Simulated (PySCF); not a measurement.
Job file and geometry (Å, from GFN2-xTB) of an NMR shielding run on SMILES [B@-](/C=C\C)(P)([PH3+])Cl, C3H10BClP2, GIAO PBE0/pcSseg-1 NMR shielding, non-relativistic, gas phase (PySCF 2.14.0, density-fitted response routines); density fitting, a coarse starting grid and PySCF grid level 2 are the driver's defaults:

```
$ OMP_NUM_THREADS=1 python probes_run.py task.json out

{"job": {"kind": "nmr", "xc": "PBE0", "basis": "pcSseg-1"}, "charge": 0, "multiplicity": 1}
C     -1.783314    -0.596526    -0.754109
C     -1.490967    -0.713092     0.706672
C     -0.374271    -0.296536     1.297045
B      0.854661     0.408979     0.603115
P      0.709712     2.309032     0.041785
P      1.649983    -0.551157    -0.911509
Cl     2.471918     0.180497     1.517967
H     -1.100503     0.101826    -1.238884
H     -1.694454    -1.571472    -1.237469
H     -2.803835    -0.247710    -0.905479
H     -2.273471    -1.183533     1.289912
H     -0.306054    -0.439672     2.369631
H     -0.671237     2.358152    -0.043343
H      0.703056     2.826736     1.323490
H      1.137539    -0.869428    -2.172296
H      2.162230    -1.784570    -0.577047
H      2.802010     0.080504    -1.319391
```

Problem. Write the output of this run.

Solution. 
```
coarse grid: 15416 points
cycle   1  E = -1287.3316093918  dE =  6.766e-01  |g| = 4.258e-01  |ddm| = 3.736e+00
cycle   2  E = -1287.3245575060  dE =  7.052e-03  |g| = 4.707e-01  |ddm| = 1.360e+00
cycle   3  E = -1287.3874321762  dE = -6.287e-02  |g| = 7.224e-02  |ddm| = 7.527e-01
cycle   4  E = -1287.3883512135  dE = -9.190e-04  |g| = 4.457e-02  |ddm| = 1.281e-01
cycle   5  E = -1287.3888525009  dE = -5.013e-04  |g| = 6.914e-03  |ddm| = 4.414e-02
cycle   6  E = -1287.3888656643  dE = -1.316e-05  |g| = 2.657e-03  |ddm| = 1.464e-02
cycle   7  E = -1287.3888673568  dE = -1.693e-06  |g| = 4.418e-04  |ddm| = 3.932e-03
final grid: 134152 points
cycle   8  E = -1287.4298691517  dE = -4.148e-05  |g| = 7.145e-03  |ddm| = 3.502e-02
cycle   9  E = -1287.4298646667  dE =  4.485e-06  |g| = 7.979e-03  |ddm| = 1.727e-02
cycle  10  E = -1287.4298822562  dE = -1.759e-05  |g| = 8.363e-04  |ddm| = 1.085e-02
cycle  11  E = -1287.4298824094  dE = -1.533e-07  |g| = 3.494e-04  |ddm| = 1.699e-03
cycle  12  E = -1287.4298824412  dE = -3.173e-08  |g| = 9.704e-05  |ddm| = 4.311e-04
cycle  13  E = -1287.4298824434  dE = -2.258e-09  |g| = 2.886e-05  |ddm| = 1.135e-04
cycle  14  E = -1287.4298824436  dE = -2.128e-10  |g| = 6.043e-06  |ddm| = 4.414e-05
converged SCF energy = -1287.4298824436

GIAO shielding tensors (ppm)
atom      isotropic    diamagn.    paramagn.     s11        s22        s33       span
  0 C      164.961     250.762     -85.801    155.397    162.374    177.112     21.715
  1 C       47.490     254.237    -206.747    -70.012     53.864    158.617    228.630
  2 C       42.543     255.104    -212.560    -72.298     50.865    149.063    221.361
  3 B      114.655     181.555     -66.900     96.622    121.472    125.871     29.249
  4 P      537.220     965.896    -428.676    435.926    561.599    614.136    178.210
  5 P      480.194     966.309    -486.116    436.522    449.347    554.712    118.190
  6 Cl     888.978    1148.660    -259.682    822.365    847.581    996.989    174.624
  7 H       30.184      32.778      -2.594     26.150     30.249     34.153      8.003
  8 H       30.126      30.206      -0.080     26.675     27.931     35.771      9.096
  9 H       29.804      29.014       0.790     26.235     27.005     36.171      9.936
 10 H       25.689      30.320      -4.631     23.129     25.436     28.503      5.374
 11 H       25.381      30.979      -5.598     23.098     24.184     28.860      5.762
 12 H       30.117      29.797       0.320     24.219     29.004     37.127     12.908
 13 H       29.597      30.065      -0.468     24.877     27.766     36.149     11.272
 14 H       26.968      29.138      -2.169     21.552     23.928     35.426     13.874
 15 H       27.822      29.807      -1.985     23.666     25.414     34.385     10.719
 16 H       27.723      29.695      -1.972     23.876     25.577     33.717      9.841
```

Size and cost of the density-fitted run: 190 basis functions, 76 s wall time on 1 thread of an Arm Neoverse N1, shared host; peak memory 0.85 GiB.
